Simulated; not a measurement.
Gas-phase electronic energies from the program, PBE0-D4/def2-TZVP geometries. CCSD(T)/CBS is the MP2 limit (def2-TZVPP, def2-QZVPP) plus CCSD(T) − MP2 in def2-TZVPP, frozen cores. Functionals use def2-TZVPP. One conformer a species, not always the lowest.

Reaction (formal exchange of groups at a C–Si bond): `BOC[SiH2]C` + `CCB(F)F` → `CC(C)B(F)F` + `BOC[SiH3]`

```tsv
species	BHLYP-D4 energy (Eh)
`BOC[SiH2]C`	-471.21426
`CCB(F)F`	-303.89851
`CC(C)B(F)F`	-343.20117
`BOC[SiH3]`	-431.89230
```

Work out ΔE.

ΔE = (-343.20117) + (-431.89230) − (-471.21426) − (-303.89851) = 0.01930 Eh = +50.7 kJ/mol. CCSD(T)/CBS gives +49.2 kJ/mol.

Largest T1 diagnostic among the species: 0.014.

At CCSD(T), def2-SVP lies −14.9 kJ/mol from the extrapolated value and def2-TZVPP −1.8 kJ/mol. Leaving LDA and LC-ωPBE aside and taking each functional with its dispersion term where it has one, the values, not all of them listed here, spread over 5.2 kJ/mol, from ωB97X-V to B97M-V. LDA lies −4.7 kJ/mol from PBE without D4.

Wall-clock times of runs on species here: CCSD(T)/def2-TZVPP single point (4 runs), 1.8 to 7.7 min each. They ran on 2 to 4 threads of Arm Neoverse V1 or Arm Neoverse V2 (where recorded). Some shared hosts; development build.
